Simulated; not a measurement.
U I, configuration [Rn] 5f(up 1.5, down 1.5) 6d(up 0.5, down 0.5) 7s(up 1, down 1) (fractional occupations, a model configuration).

Method: scalar-relativistic Kohn-Sham, PBE, spin-polarised, spherical densities, finite nucleus; Fermi nuclear charge, rms radius 5.8571 fm; computed with a radial shooting solver on a logarithmic mesh with Libxc functionals.

Energy parts (eV):
| part | energy |
|---|---|
| total | -760868.31 |
| kinetic | 893535.32 |
| electron-nucleus | -1924850.70 |
| Hartree | 283280.30 |
| exchange-correlation | -12833.22 |

Orbitals (lengths in bohr, moments of r in powers of bohr):
| orbital | occ. | eigenvalue (eV) | <r^2> |
|---|---|---|---|
| 1s | 2 | -115919.7 | 0.0002620 |
| 2s | 2 | -21677.17 | 0.003913 |
| 2p | 6 | -18023.62 | 0.003496 |
| 3s | 2 | -5473.630 | 0.02506 |
| 3p | 6 | -4458.672 | 0.02685 |
| 3d | 10 | -3574.602 | 0.02236 |
| 4s | 2 | -1394.818 | 0.1157 |
| 4p | 6 | -1063.038 | 0.1350 |
| 4d | 10 | -727.9842 | 0.1474 |
| 4f | 14 | -372.8494 | 0.1472 |
| 5s | 2 | -309.7805 | 0.4976 |
| 5p | 6 | -207.2555 | 0.6331 |
| 5d | 10 | -99.0073 | 0.8856 |
| 6s | 2 | -47.7635 | 2.421 |
| 6p | 6 | -23.2523 | 3.730 |
| 7s | 2 | -4.2272 | 18.73 |
| 5f | 3 | -3.3572 | 2.854 |
| 6d | 1 | -2.3323 | 13.01 |

The highest occupied level is 6d at -2.332 eV. Summed over all electrons, <r^2> = 104.9 bohr^2, which gives a Langevin (diamagnetic) susceptibility term of -83.1 x 10^-6 cm^3/mol. The density falls to 0.001 e/bohr^3 at r = 5.37 bohr. The electron density at the nucleus is 6.766e+06 e/bohr^3 (large components only).

Run time: the calculation behind this took 0.51 s of wall time on one thread (processor not recorded).
